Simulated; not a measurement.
`N=[CH][AlH][NH2]` + H₂O → `[NH2][AlH][OH]` + `C=N`  (formal hydrolysis of the Al–C bond)

Program: an electronic-structure code. Geometries: PBE0-D4/def2-TZVP. ΔE: electronic, gas phase. CCSD(T)/CBS is the MP2 limit (def2-TZVPP, def2-QZVPP) plus CCSD(T) − MP2 in def2-TZVPP, frozen cores. This one scheme is used for every species. Functionals use def2-TZVPP. HSE06 is defined as in plane-wave codes. One conformer a species, not always the lowest.

Question: Is it downhill or uphill in electronic energy at CCSD(T)/CBS, and by how much? (Estimate.)

Answer: The calculation gave: Downhill: ΔE = -143.6 kJ/mol.

Question: What do these levels give: revPBE-D4, r2SCANh-D4, HSE06-D4, B2PLYP, BLYP, PBE0, BHLYP, CAM-B3LYP, LC-ωPBE, CCSD(T)/def2-SVP, HF/def2-TZVPP, CCSD/CBS(def2)? (Best estimate.)

Answer: The calculation gave: revPBE-D4 -133.9, r2SCANh-D4 -149.0, HSE06-D4 -139.1, B2PLYP -150.9, BLYP -146.9, PBE0 -141.5, BHLYP -155.0, CAM-B3LYP -153.2, LC-ωPBE -147.5, CCSD(T)/def2-SVP -146.1, HF/def2-TZVPP -159.5, CCSD/CBS(def2) -146.2 kJ/mol.

Largest T1 diagnostic among the species: 0.012.

Leaving LDA and LC-ωPBE aside and taking each functional with its dispersion term where it has one, the values, not all of them listed here, spread over 17.8 kJ/mol, from BHLYP-D4 to revPBE-D4. The D4 term adds +3.3 kJ/mol with B3LYP and +1.9 kJ/mol with PBE0; it sums over pairs of atoms, weighted by their polarisabilities, and B3LYP, whose exchange is more repulsive, gets the larger term.

B3LYP here is the variant with VWN-RPA as its local correlation; programs differ in this.

Wall times of runs on species here (3 to 9 atoms): CCSD(T)/def2-SVP single point (4 runs), 0.15 to 2.1 s each; PBE0-D4/def2-TZVP vibrational analysis (4 runs), 0.8 to 90 s each. They ran on 2 threads of Arm Neoverse V2 (where recorded). Some hosts were shared, so the times are rough. The program was a development build.
